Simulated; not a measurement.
Ideal-gas functions of F₂H₃N₂V, SMILES `[NH]=[V]([NH2])([F])[F]` at 800 K and 1 bar, from a frequency run at PBE0-D4/def2-TZVP.

Molar mass 119.98 g/mol, point group Cs (symmetry number 1), electronic degeneracy 1, moments of inertia 136.908, 139.41, 155.746 u Å². Harmonic wavenumbers (cm⁻¹, unscaled): 206, 210, 246, 249, 273, 352, 432, 482, 522, 664, 711, 770, 818, 1113, 1533, 3557, 3621, 3694.

Use S(trans) = R[1.5 ln M + 2.5 ln T − 1.1517]; rotational temperatures θ = 24.2544 K / I; S(rot) = R[ln(√π/σ · √(T³/θAθBθC)) + 1.5]; for each mode x = 1.438777 ν̃/T, S = R[x/(eˣ − 1) − ln(1 − e⁻ˣ)] and H = RT x/(eˣ − 1); 1 cm⁻¹ = 0.0119627 kJ/mol; R = 8.31446 J/(mol·K).

Problem. By hand: the entropy, in J/(mol·K).

Solution. Translation 189.1. Rotation: θ = 0.1772, 0.174, 0.1557 K, giving 122.8. Vibration, mode by mode: 16.62, 16.46, 15.16, 15.06, 14.31, 12.25, 10.62, 9.76, 9.14, 7.32, 6.81, 6.24, 5.82, 3.81, 2.10, 0.10, 0.09, 0.08, in all 151.8. Electronic 0.0. Sum 463.7 J/(mol·K).

Problem. By hand: H − E and G − E in kJ/mol, counted from the electronic energy.

Solution. Zero-point energy ½ × 19453 × 0.0119627 = 116.4; thermal vibration 60.3; translation, rotation and pV give 4 RT = 26.6. H − E = 203.3 kJ/mol, and G − E = 203.3 − 800 × 463.7/1000 = -167.7 kJ/mol.

Vibration gives 33 % of the entropy. The sum counts one conformer and one mirror image; others add a mixing term.

Wall times of runs on this molecule (8 atoms): PBE0-D4/def2-TZVP relaxation, 21 s; PBE0-D4/def2-TZVP vibrational analysis, 96 s. They ran on 4 threads of Arm Neoverse V2. The hosts were shared with other jobs. The program was a development build.
